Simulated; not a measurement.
All-electron atom: neutral actinium in [Rn] 6d1 7s2. Calculated with a radial shooting solver on a logarithmic mesh with Libxc functionals: Dirac Kohn-Sham, XLYP, spin-unpolarised, spherical densities, finite nucleus; open shells fill j = l - 1/2 first; Fermi nuclear charge, rms radius 5.6697 fm.

Unscreened Slater integrals over Kohn-Sham orbitals (eV). Large and small components are both included. Empty in this configuration: 6d5/2.

integral,value
"F0(6d3/2,6d3/2)",7.1094
"F2(6d3/2,6d3/2)",3.6072
"F0(6d3/2,7s1/2)",6.1414
"G2(6d3/2,7s1/2)",2.4353
"F0(6d3/2,6p3/2)",8.6235
"F2(6d3/2,6p3/2)",3.8561
"G1(6d3/2,6p3/2)",4.1596
"G3(6d3/2,6p3/2)",2.5731
"F0(6d3/2,6p1/2)",8.8438
"G1(6d3/2,6p1/2)",3.2445
"F0(6d3/2,6d5/2)",6.8863
"F2(6d3/2,6d5/2)",3.4759
"G2(6d3/2,6d5/2)",3.4687
"G4(6d3/2,6d5/2)",2.2536
"F0(7s1/2,7s1/2)",5.6085
"F0(7s1/2,6p3/2)",6.8978
"G1(7s1/2,6p3/2)",0.76689
"F0(7s1/2,6p1/2)",6.9970
"G1(7s1/2,6p1/2)",0.46902
"F0(7s1/2,6d5/2)",6.0086
"G2(7s1/2,6d5/2)",2.5365
"F0(6p3/2,6p3/2)",11.937
"F2(6p3/2,6p3/2)",6.5024
"F0(6p3/2,6p1/2)",12.636
"G2(6p3/2,6p1/2)",6.5609
"F0(6p3/2,6d5/2)",8.2306
"F2(6p3/2,6d5/2)",3.5258
"G1(6p3/2,6d5/2)",3.6178
"G3(6p3/2,6d5/2)",2.2430
"F0(6p1/2,6p1/2)",13.528
"F0(6p1/2,6d5/2)",8.4177
"G3(6p1/2,6d5/2)",1.7283
"F0(6d5/2,6d5/2)",6.6826
"F2(6d5/2,6d5/2)",3.3698
"F4(6d5/2,6d5/2)",2.1853

The run behind this took 0.21 s (wall time) on one thread (processor not recorded).
